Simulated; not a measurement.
CH5GeNO2 (`O=C[NH][GeH2][OH]`). The species carries charge 0 and has multiplicity 1.

Z-matrix (Å, degrees):
```
Ge
O 1 1.769
N 1 1.862 2 110.8
H 1 1.540 2 110.5 3 -113.4
H 1 1.521 2 106.1 3 120.8
H 2 0.960 1 113.1 3 56.8
C 3 1.358 1 121.4 2 75.0
H 3 1.008 1 121.8 2 -108.4
O 7 1.207 3 123.9 1 -2.0
H 7 1.107 3 113.8 1 177.9
```

Question: What are the harmonic wavenumbers in cm⁻¹ at PBE0-D4/def2-TZVP (finite differences of forces, unscaled)? (An estimate is asked.)

Answer: The calculation gave: 72, 131, 152, 178, 292, 510, 550, 578, 667, 722, 797, 830, 852, 935, 1041, 1145, 1401, 1422, 1802, 2151, 2244, 2953, 3631, 3901.

Question: Is this a minimum?

Answer: Yes, all 24 modes are real.

Question: Give the ideal-gas thermochemistry at 298.15 K and 1 bar (rigid rotor, harmonic oscillator; point group C1, symmetry number 1).

Answer: Zero-point energy 173.2 kJ/mol; H(298) − E = 194.3 kJ/mol; entropy 352.3 J/(mol·K), of which translation 170.1, rotation 112.7, vibration 69.6; G(298) − E = 89.3 kJ/mol. Modes under 100 cm⁻¹ are hindered rotations or soft bends, so the harmonic entropy is rough.

Wall-clock times of runs on this molecule (10 atoms): PBE0-D4/def2-TZVP relaxation, 22 s; PBE0-D4/def2-TZVP vibrational analysis, 83 s. They ran on 4 threads of Intel Xeon 6975P-C. The hosts were shared with other jobs. The program was a development build.
